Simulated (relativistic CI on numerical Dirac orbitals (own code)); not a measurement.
Calculated at this level of theory: Dirac-Coulomb-Breit CI, orbitals from a KLI potential per configuration, QED by a radiative potential, unscaled Slater integrals (own radial code, finite nucleus).

CI space (outside the closed core [Ar] 3d10): 4s2.4p6.4d10.4f2, 4s2.4p6.4d9.4f3, 4s2.4p6.4d10.4f.5s, 4s2.4p5.4d10.4f3, 4s2.4p6.4d10.5s2, 4s2.4p6.4d10.4f.5p, 4s2.4p6.4d9.4f2.5s, 4s.4p6.4d10.4f3, 4s2.4p6.4d10.5s.5p, 4s2.4p6.4d10.4f.5d, 4s2.4p6.4d9.4f2.5p, 4s2.4p6.4d10.4f.5f, 4s2.4p6.4d10.4f.5g, 4s2.4p6.4d10.5p.5d, 4s2.4p5.4d10.4f2.5s, 4s2.4p6.4d10.4f.6s, 4s2.4p6.4d10.4f.6p, 4s2.4p6.4d10.4f.6d, 4s2.4p6.4d10.4f.6g, 4s.4p6.4d10.4f.5s2, 4s2.4p6.4d10.4f.7s, 4s2.4p6.4d10.5s.5d, 4s2.4p6.4d9.5s2.5d, 4s2.4p6.4d10.5p2, 4s2.4p6.4d9.5s.5p2, 4s2.4p6.4d10.5d2, 4s2.4p6.4d9.5s.5d2. Double excitations out of closed p, d and f shells are left out; levels of such configurations are missing from the list, as are those of other unlisted configurations, and high levels can miss mixing partners.

At this charge energies of transitions that change n are usually good to better than 1 %, and those within a shell (Δn = 0) to a few per cent.

Outline of the computed level scheme of Ts LXX. Lowest level of each configuration: 4s2.4p6.4d10.4f2 3H_4 at 0.000 eV; 4s2.4p6.4d9.4f3 3G°_4 at 419.291 eV.

Some strong electric-dipole decays among the lowest 45 levels: 4s2.4p6.4d9.4f3 5I°_6 → 4s2.4p6.4d10.4f2 3H_5 (1.8e+10 s⁻¹); 4s2.4p6.4d9.4f3 5G°_3 → 4s2.4p6.4d10.4f2 3F_3 (1.8e+10 s⁻¹); 4s2.4p6.4d9.4f3 3H°_4 → 4s2.4p6.4d10.4f2 3H_5 (1.6e+10 s⁻¹); 4s2.4p6.4d9.4f3 3D°_2 → 4s2.4p6.4d10.4f2 3F_2 (1.3e+10 s⁻¹); 4s2.4p6.4d9.4f3 3H°_5 → 4s2.4p6.4d10.4f2 3H_4 (1.2e+10 s⁻¹); 4s2.4p6.4d9.4f3 3F°_3 → 4s2.4p6.4d10.4f2 3F_2 (1.2e+10 s⁻¹); 4s2.4p6.4d9.4f3 5H°_3 → 4s2.4p6.4d10.4f2 3H_4 (1.2e+10 s⁻¹); 4s2.4p6.4d9.4f3 3F°_3 → 4s2.4p6.4d10.4f2 1G_4 (9.8e+09 s⁻¹).

LS names give the leading component of a level, which can be under half, so a name can repeat, a term be missing and a line seem to break the LS rules.

Cost: the run behind this took 4.2 s of wall time on one thread of Intel Xeon Platinum 8223CL (Skylake/Cascade Lake). The host was shared, so the time is rough.
